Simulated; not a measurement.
C2H5BO can be A, `OC1BC1`, or B, `BC1CO1`.

Gas-phase electronic energies from the program, PBE0-D4/def2-TZVP geometries. CCSD(T)/CBS is the MP2 limit (def2-TZVPP, def2-QZVPP) plus CCSD(T) − MP2 in def2-TZVPP, frozen cores. Functionals use def2-TZVPP. B3LYP here is the variant with VWN-RPA as its local correlation; programs differ in this. One conformer a species, not always the lowest.

**Question.** Which isomer does CCSD(T)/CBS put lower? Give the gap. (Estimate.)

**Answer.** The program gave: B, by 2.5 kcal/mol.

**Question.** Give E(B) − E(A) in kcal/mol with B3LYP, ωB97M-V, BLYP-D4, B2PLYP, CCSD(T)/def2-SVP, B3LYP-D4, LDA (SPW92). (Best estimate.)

**Answer.** Computed: B3LYP -2.7, ωB97M-V -1.5, BLYP-D4 -3.8, B2PLYP -3.3, CCSD(T)/def2-SVP -4.0, B3LYP-D4 -2.8, LDA (SPW92) 0.9. The order is the other way round with LDA (SPW92).

**Question.** Does the order hold for the free energy at 298.15 K (harmonic terms from PBE0-D4)? (An estimate is asked.)

**Answer.** Computed: Yes: G(B) − G(A) = -2.2 kcal/mol, for one conformer each.

Largest T1 diagnostic: 0.012.

Leaving LDA and LC-ωPBE aside and taking each functional with its dispersion term where it has one, the values spread over 2.4 kcal/mol, from BLYP-D4 to ωB97M-V. LDA lies +3.3 kcal/mol from PBE without D4. From BLYP to BHLYP (50 % exact exchange), in def2-TZVPP and without D4, E(B) − E(A) moves by +1.6 kcal/mol.

Wall times of runs on species here (9 atoms): BLYP-D4/def2-TZVPP single point (2 runs), 1.6 to 2.4 s each; PBE0-D4/def2-TZVPP single point (2 runs), 2.4 to 2.7 s each; MP2/def2-QZVPP single point (2 runs), 14 to 25 s each; PBE0-D4/def2-TZVP vibrational analysis (2 runs), 77 s to 1.7 min each. They ran on 2 threads of AMD EPYC 7R43 or Arm Neoverse V1. The hosts were shared, so the times are rough. The program was a development build.
